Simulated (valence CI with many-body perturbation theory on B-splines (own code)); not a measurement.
**Rg LXI: calculated level list**

Calculated by relativistic CI+MBPT: five valence electrons over a frozen Dirac-Fock core [Kr] 4d10, a basis of 7 s, 7 p, 7 d, 7 f, 4 g, 2 h functions for each j, with the one-electron correlation potential Σ1, the two-electron term Σ2, the three-electron term Σ3, Breit, model QED; selected CI, second order for the rest, scaled by the run's own slope (own B-spline code, finite nucleus).

The last digits are not significant, and no measured levels were compared; by estimate large intervals hold to a few tenths of a per cent, small ones and those within an open d or f shell to about a per cent. Among the levels kept, up to 960 cm⁻¹ of a level comes from second order outside the variational space, and about a tenth of that is noise between levels of different J, which matters for small intervals. Only levels of the ground parity were solved; by the run's estimate the other parity begins above the list, which can be wrong where configurations are misplaced. The start configuration was taken from a lighter ion of the sequence.

Levels 136 to 180 of 192, with energies above the lowest level, (4f5/2^5) J=5/2. "Leading %" is the weight of the configuration and term that name the level; weights of strongly mixed levels are sums over their largest components and can fall short. In the jj column 3d3/2^4 stands for four electrons in 3d with j = 3/2. Lifetimes count E1, E2, E3, M1 and M2 decay at the calculated energies, and are blank where another channel may lead or the interval is too uncertain; long ones can be off by a factor of two.

```csv
No.,Configuration,Term,J,E (cm⁻¹),Leading %,g,Second component,Lifetime,Leading jj
136,4f⁵,⁴F°,3/2,1225100,45,0.959,16 % 4f⁵ ⁴D°,1.04 μs,4f5/2^2 4f7/2^3 (96 %)
137,4f⁵,²I°,11/2,1231200,49,1.062,42 % 4f⁵ ⁴G°,1.02 μs,4f5/2^2 4f7/2^3 (98 %)
138,4f⁵,⁴G°,5/2,1245200,26,1.000,26 % 4f⁵ ⁴F°,1.18 μs,4f5/2^2 4f7/2^3 (94 %)
139,4f⁵,²K°,13/2,1247700,51,1.001,34 % 4f⁵ ²I°,1.82 μs,4f5/2^2 4f7/2^3 (93 %)
140,4f⁵,²P°,1/2,1259600,49,0.417,43 % 4f⁵ ⁴D°,1.03 μs,4f5/2^2 4f7/2^3 (80 %)
141,4f⁵,²G°,7/2,1262800,48,1.037,22 % 4f⁵ ²F°,1.65 μs,4f5/2^2 4f7/2^3 (84 %)
142,4f⁵,²K°,15/2,1276700,71,1.056,16 % 4f⁵ ²L°,1.93 μs,4f5/2^2 4f7/2^3 (88 %)
143,4f⁵,²H°,9/2,1279100,44,1.032,37 % 4f⁵ ²G°,1.55 μs,4f5/2^2 4f7/2^3 (87 %)
144,4f⁵,²F°,5/2,1285100,74,0.930,12 % 4f⁵ ²D°,1.85 μs,4f5/2^2 4f7/2^3 (77 %)
145,4f⁵,⁴G°,7/2,1285400,47,1.031,26 % 4f⁵ ²F°,813 ns,4f5/2^2 4f7/2^3 (96 %)
146,4f⁵,⁶H°,15/2,1299400,26,1.097,25 % 4f⁵ ²L°,497 ns,4f5/2 4f7/2^4 (88 %)
147,4f⁵,⁴I°,13/2,1303100,41,1.089,20 % 4f⁵ ⁶H°,418 ns,4f5/2 4f7/2^4 (96 %)
148,4f⁵,²D°,3/2,1307500,48,1.097,20 % 4f⁵ ⁴D°,1.39 μs,4f5/2^2 4f7/2^3 (69 %)
149,4f⁵,⁴K°,17/2,1329000,46,1.098,23 % 4f⁵ ²L°,726 ns,4f5/2 4f7/2^4 (100 %)
150,4f⁵,⁴G°,7/2,1336300,30,1.017,25 % 4f⁵ ⁴F°,404 ns,4f5/2 4f7/2^4 (96 %)
151,4f⁵,²M°,19/2,1340400,42,1.073,37 % 4f⁵ ⁴L°,857 ns,4f5/2 4f7/2^4 (99 %)
152,4f⁵,⁴G°,11/2,1340500,36,1.182,21 % 4f⁵ ²H°,616 ns,4f5/2 4f7/2^4 (90 %)
153,4f⁵,²N°,21/2,1340700,51,1.052,32 % 4f⁵ ⁴M°,831 ns,4f5/2 4f7/2^4 (99 %)
154,4f⁵,²H°,9/2,1341400,21,1.085,17 % 4f⁵ ⁴F°,535 ns,4f5/2 4f7/2^4 (72 %)
155,4f⁵,²G°,9/2,1354100,42,1.055,28 % 4f⁵ ²H°,896 ns,4f5/2^2 4f7/2^3 (66 %)
156,4f⁵,²P°,3/2,1361300,57,1.164,25 % 4f⁵ ²D°,1.61 μs,4f5/2^2 4f7/2^3 (81 %)
157,4f⁵,²H°,11/2,1362100,64,1.089,16 % 4f⁵ ⁴G°,1.64 μs,4f5/2^2 4f7/2^3 (80 %)
158,4f⁵,⁴D°,1/2,1367300,52,0.549,26 % 4f⁵ ²P°,435 ns,4f5/2 4f7/2^4 (86 %)
159,4f⁵,⁴D°,5/2,1371500,36,1.237,24 % 4f⁵ ⁴F°,485 ns,4f5/2 4f7/2^4 (94 %)
160,4f⁵,²I°,13/2,1378400,42,1.078,28 % 4f⁵ ⁴H°,738 ns,4f5/2 4f7/2^4 (98 %)
161,4f⁵,⁴G°,11/2,1386200,31,1.071,28 % 4f⁵ ²I°,524 ns,4f5/2 4f7/2^4 (87 %)
162,4f⁵,²H°,9/2,1397900,26,1.021,16 % 4f⁵ ²G°,535 ns,4f5/2 4f7/2^4 (89 %)
163,4f⁵,²K°,15/2,1399700,51,1.040,28 % 4f⁵ ²L°,821 ns,4f5/2 4f7/2^4 (94 %)
164,4f⁵,²F°,7/2,1401600,50,1.095,20 % 4f⁵ ²G°,800 ns,4f5/2 4f7/2^4 (89 %)
165,4f⁵,²D°,3/2,1409600,27,1.259,18 % 4f⁵ ⁴F°,514 ns,4f5/2 4f7/2^4 (87 %)
166,4f⁵,²F°,5/2,1410400,48,0.956,28 % 4f⁵ ²D°,728 ns,4f5/2 4f7/2^4 (97 %)
167,4f⁵,²H°,9/2,1415100,39,0.997,31 % 4f⁵ ²G°,721 ns,4f5/2 4f7/2^4 (92 %)
168,4f⁵,²P°,3/2,1424000,38,1.063,36 % 4f⁵ ²D°,796 ns,4f5/2 4f7/2^4 (87 %)
169,4f⁵,⁴G°,5/2,1428800,23,1.123,23 % 4f⁵ ²F°,397 ns,4f5/2 4f7/2^4 (93 %)
170,4f⁵,²H°,11/2,1440300,52,1.055,18 % 4f⁵ ²I°,778 ns,4f5/2 4f7/2^4 (97 %)
171,4f⁵,²I°,13/2,1446100,31,1.062,23 % 4f⁵ ⁴I°,712 ns,4f5/2 4f7/2^4 (96 %)
172,4f⁵,²F°,7/2,1454100,28,1.136,19 % 4f⁵ ⁴F°,587 ns,4f5/2 4f7/2^4 (76 %)
173,4f⁵,²D°,5/2,1460500,56,1.065,34 % 4f⁵ ²F°,1.80 μs,4f5/2^2 4f7/2^3 (83 %)
174,4f⁵,²F°,7/2,1468800,60,1.098,19 % 4f⁵ ²G°,902 ns,4f5/2^2 4f7/2^3 (62 %)
175,4f⁵,⁴D°,7/2,1491300,26,1.106,25 % 4f⁵ ²G°,515 ns,4f5/2 4f7/2^4 (91 %)
176,4f⁵,²H°,11/2,1491400,54,1.052,22 % 4f⁵ ²I°,689 ns,4f5/2 4f7/2^4 (93 %)
177,4f⁵,²L°,17/2,1493100,55,1.044,23 % 4f⁵ ²M°,690 ns,4f5/2 4f7/2^4 (97 %)
178,4f⁵,²I°,13/2,1503900,48,1.050,28 % 4f⁵ ²K°,701 ns,4f5/2 4f7/2^4 (97 %)
179,4f⁵,⁴F°,9/2,1509700,27,1.138,27 % 4f⁵ ⁴G°,629 ns,4f5/2 4f7/2^4 (97 %)
180,4f⁵,²K°,15/2,1516900,50,1.057,20 % 4f⁵ ²L°,750 ns,4f5/2 4f7/2^4 (96 %)
```

Where two levels of one J and parity lie close, their mixing, g and order are uncertain.

Timing: the run behind this needed 5.1 min on one thread of Intel Xeon at 2.3 GHz. The host was shared, so the time is rough.
